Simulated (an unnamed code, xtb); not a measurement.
## C4H6OS2: which of two isomers lies lower

Structure X: `O=CC1SCCS1`, a singlet. Structure Y: `O=C[C@@H]1CSCS1`, a singlet. Both are isolated molecules in the gas phase, relaxed with r2SCAN-D4/def2-SVP; the shapes shown needn't be the lowest conformers.

X (Å):

```xyz
13

C     0.2392   -0.1274   -1.2355
C     0.8639   -0.9293   -0.1030
C    -1.1182   -2.6136    0.0024
C    -1.0793   -2.0821    1.4284
O    -0.8933    0.2855   -1.2431
S     0.5927   -2.6649   -0.6322
S     0.0992   -0.6732    1.5302
H     0.9176   -0.0205   -2.1250
H     1.9522   -0.7622   -0.0431
H    -1.7254   -1.9601   -0.6447
H    -1.5165   -3.6397   -0.0442
H    -0.7472   -2.8585    2.1349
H    -2.0757   -1.7225    1.7317
```

Y (Å):

```xyz
13

C    -1.1038    1.1969    2.1772
C    -0.2121    0.5112    1.1620
C    -0.9711   -0.3140    0.1267
C    -0.5325   -1.7767    2.3827
O    -2.2663    0.9181    2.3465
S    -1.3228   -2.0039    0.7575
S     0.8343   -0.5918    2.2013
H    -0.5688    1.9426    2.8225
H     0.4744    1.2416    0.6996
H    -0.3814   -0.4155   -0.7957
H    -1.9260    0.1869   -0.1000
H    -1.2609   -1.4158    3.1272
H    -0.1112   -2.7382    2.7135
```

Quicker runs give these differences E(Y) − E(X): GFN2-xTB −0.41 kJ/mol; HF/STO-3G +8.45 kJ/mol (at GFN2-xTB geometries); r2SCAN-D4/def2-SVP//GFN2-xTB +6.19 kJ/mol.

Task: Estimate which is lower in electronic energy at CCSD(T)/def2-SVP + ΔMP2/def2-TZVPP, and by roughly how much.

Result: Too close to call at this level: CCSD(T)/def2-SVP + ΔMP2/def2-TZVPP gives E(Y) − E(X) = −1.62 kJ/mol.

Level by level:

```csv
level,geometry,E(Y) − E(X) (kJ/mol),departure from the last row (kJ/mol),"job, with rough time for the two"
GFN2-xTB,GFN2-xTB,−0.41,+1.21,optimisation
HF/STO-3G,GFN2-xTB,+8.45,+10.07,"single point, 0.34 s"
r2SCAN-D4/def2-SVP//GFN2-xTB,GFN2-xTB,+6.19,+7.81,"single point, 3.4 s"
r2SCAN-D4/def2-SVP,r2SCAN-D4/def2-SVP,+1.26,+2.88,"optimisation, 47 s"
HF/def2-SVP,r2SCAN-D4/def2-SVP,−0.74,+0.88,part of the CCSD(T) run
MP2/def2-SVP,r2SCAN-D4/def2-SVP,+1.79,+3.41,part of the CCSD(T) run
CCSD(T)/def2-SVP,r2SCAN-D4/def2-SVP,+1.30,+2.92,single point
CCSD(T)/def2-SVP + ΔMP2/def2-TZVPP,r2SCAN-D4/def2-SVP,−1.62,,"single point, 50 s"
```

As drawn, both hold the same kinds of bond in the same numbers.

The largest departure from CCSD(T)/def2-SVP + ΔMP2/def2-TZVPP is that of HF/STO-3G, 10.07 kJ/mol. The last row adds to CCSD(T) the change of the MP2 difference between the two basis sets, here −2.92 kJ/mol.

With thermal terms from frequencies at re-optimised GFN2-xTB minima (ideal gas, soft modes damped towards free rotors, one conformer each, 298.15 K, 1 atm): the zero-point term adds +0.10 kJ/mol; ΔH is −1.63 and ΔG −1.64 kJ/mol.

The correlated steps freeze 15 core orbitals. Mirror images aren't counted in ΔG. Codes used: unnamed code, xtb 6.7.1; the last row on 4 threads of Arm Neoverse V2 on a shared host.

Wall time of the runs with 13 atoms in the input: unnamed code (10 runs), 0.16 to 28 s each. They ran on 4 threads of Arm Neoverse V2. The machines were shared with other jobs. The unnamed code was a development build.
